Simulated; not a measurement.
Reaction (formal exchange of groups at a B–C bond): `CC([SiH3])BF` + `C[CH2][AlH2]` → `C[CH]([AlH2])BF` + `CC[SiH3]`

Isolated molecules relaxed with PBE0-D4/def2-TZVP; ΔE leaves out vibrations. CCSD(T)/CBS is the MP2 limit (def2-TZVPP, def2-QZVPP) plus CCSD(T) − MP2 in def2-TZVPP, frozen cores. DFT in def2-TZVPP. Each species was taken in one conformer, which may not be the lowest.

```csv
level,ΔE (kcal/mol)
PBE-D4,-5.2
r2SCAN-D4,-5.2
ωB97X-V,-4.5
B2PLYP,-4.8
HF/def2-TZVPP,-3.9
MP2/def2-TZVPP,-4.7
HF/def2-QZVPP,-3.9
MP2/CBS(def2),-4.7
```

Question: What does CCSD(T)/CBS give? (Best estimate.)

Answer: The calculation gave: -4.6 kcal/mol. The listed levels differ from it by -0.6, -0.6, 0.1, -0.2, 0.7, -0.1, 0.7, -0.1 kcal/mol.

Largest T1 diagnostic among the species: 0.012.

CCSD(T)/CBS has its own doubt, a few kJ/mol and more with outer-core shells, so smaller differences from it don't rank the levels.

Wall times of runs on species here: PBE0-D4/def2-TZVP vibrational analysis (3 runs), 58 s to 2.5 min each. They ran on 2 to 4 threads of Intel Xeon 6975P-C (where recorded). Some shared hosts; development build.
